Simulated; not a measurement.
Q: Species: Hs11+. Configuration: [Rn] 5f11. All-electron calculation, Dirac Kohn-Sham, PBEsol, spin-unpolarised, spherical densities, finite nucleus; open shells fill j = l - 1/2 first; Fermi nuclear charge, rms radius 5.97 fm (estimated from 0.836 A^(1/3) + 0.57 fm). Program: a radial shooting solver on a logarithmic mesh with Libxc functionals. Some entries of the table are withheld. Estimate them.

orbital,occ.,eigenvalue (eV),<r^2> (bohr^2)
1s1/2,2,-173610.1,0.0001602
2s1/2,2,-34803.65,0.002290
2p1/2,2,-33857.50,0.001498
2p3/2,4,-25030.67,0.002647
3s1/2,2,-9362.826,(1)
3p1/2,2,-8905.026,0.01320
3p3/2,4,-6788.983,0.01917
3d3/2,4,-6069.581,0.01409
3d5/2,6,-5691.387,0.01562
4s1/2,2,-2748.444,0.06781
4p1/2,2,-2527.499,(2)
4p3/2,4,-1933.160,(3)
4d3/2,4,-1587.493,0.08651
4d5/2,6,-1487.775,0.09361
4f5/2,6,-1033.181,0.08132
4f7/2,8,-1004.277,0.08447
5s1/2,2,-821.1392,0.2653
5p1/2,2,(4),0.2768
5p3/2,4,(5),0.3755
5d3/2,4,-415.7543,0.4280
5d5/2,6,-391.2495,0.4629
6s1/2,2,-275.3226,1.060
6p1/2,2,-239.9765,1.187
5f5/2,6,(6),0.6390
5f7/2,5,(7),0.6640
6p3/2,4,-200.7261,1.593

A: 
(1) 3s1/2 <r^2> (bohr^2): 0.01504
(2) 4p1/2 <r^2> (bohr^2): 0.06606
(3) 4p3/2 <r^2> (bohr^2): 0.09051
(4) 5p1/2 eigenvalue (eV): -724.4171
(5) 5p3/2 eigenvalue (eV): -557.6928
(6) 5f5/2 eigenvalue (eV): -224.8036
(7) 5f7/2 eigenvalue (eV): -219.7233

The run behind this took 0.23 s on one thread (processor not recorded).
